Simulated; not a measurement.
The gradient vanishes at this geometry of H8Si2Sn, reached from a start meant as SnH2(SiH3)2.

```xyz
11

Sn     0.7131     1.5776     1.2393
H      1.5662    -0.2591     0.6278
H      1.1141     2.0961    -0.3807
Si    -1.6460     0.7709     0.3855
H     -1.6905     0.1538    -0.9644
H     -2.2860    -0.1826     1.3254
H     -2.4969     1.9892     0.3455
Si     1.2313    -1.2939    -0.4294
H      0.0428    -2.0356     0.0236
H      1.0298    -0.6512    -1.7346
H      2.4220    -2.1654    -0.4382
```
Charge 0, spin multiplicity 1.

Task: Minimum or saddle, according to frozen-core MP2/def2-TZVP with def2 ECPs, restricted?

Result: Minimum, but no longer SnH2(SiH3)2: one Sn–Si and one Sn–H bond have given way to a new Si–H bond, leaving a complex of the stannylene SiH3SnH with SiH4. Vibrational wavenumbers (cm⁻¹): 79, 114, 116, 152, 192, 278 (the lowest ones). Another start of this set ends 18.9 kcal/mol lower at this level ([SiH3][SnH2][SiH3]; C2v).
